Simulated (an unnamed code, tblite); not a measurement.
Removing and adding an electron: Au(NCMe)(SH) (C₂H₄AuNS). Total charge 0; singlet. Geometry: PBE-D4/def2-SVP. The unnamed code, gas phase; energy differences of separate SCF runs; the oxidised species was run as a doublet alone; the reduced species was run as a doublet alone.

Cartesian coordinates in Å:
```
Au -0.6345 -1.2990 1.7132
N 0.0427 -0.1775 0.1868
C 0.4339 0.4726 -0.7029
C 0.9245 1.2749 -1.8072
H 1.9588 0.9721 -2.0672
H 0.9282 2.3492 -1.5330
H 0.2806 1.1373 -2.6993
S -1.3271 -2.6026 3.4425
H -2.6070 -2.1270 3.4672
```

In the def2 sets Au takes a core potential; there is no spin–orbit coupling. The xTB rows come from tblite. HOMO above LUMO, or a gap near zero within one spin, warns that the state may not be the lowest or that an electron is smeared out.

```tsv
level	−HOMO (eV)	vertical IE (eV)	−LUMO (eV)	vertical EA (eV)	HOMO–LUMO gap (eV)	IE − EA (eV)	remarks
GFN1-xTB	9.72	13.08	7.46	4.12	2.26	8.95	–
GFN2-xTB	8.81	12.42	7.56	3.80	1.25	8.62	–
PBE-D4/def2-TZVP	4.70	7.71	1.91	–	2.79	–	–
PBE-D4/def2-TZVPD	4.76	–	1.95	-0.21	2.81	–	HOMO above zero (-1 doublet), gap within one spin near zero (-1 doublet)
r2SCAN-D4/def2-TZVP	4.86	7.68	1.70	–	3.16	–	–
r2SCAN-D4/def2-TZVPD	4.90	–	1.73	-0.32	3.17	–	HOMO above zero (-1 doublet)
PBE0-D4/def2-TZVP	5.69	7.69	0.98	–	4.70	–	–
PBE0-D4/def2-TZVPD	5.74	–	1.02	-0.28	4.71	–	HOMO above zero (-1 doublet)
```

   A HOMO above zero means that the electron is unbound at that level or that self-interaction error raises the level; the energy of removing that electron tells which. Raw xTB energy differences between charge states are shifted by several eV; the methods need an empirical correction for them. A negative affinity means that the extra electron isn't bound; its size then hangs on the basis.

Run times (inputs of 9 atoms; wall time) on Intel Xeon Platinum 8581C. For example: r2SCAN-D4/def2-TZVPD single point in the unnamed code (2 runs), 2.8 to 32 s each on 4 threads. Each time covers all that its run computed. The hosts were shared, so the times are rough. The unnamed code was a development build.
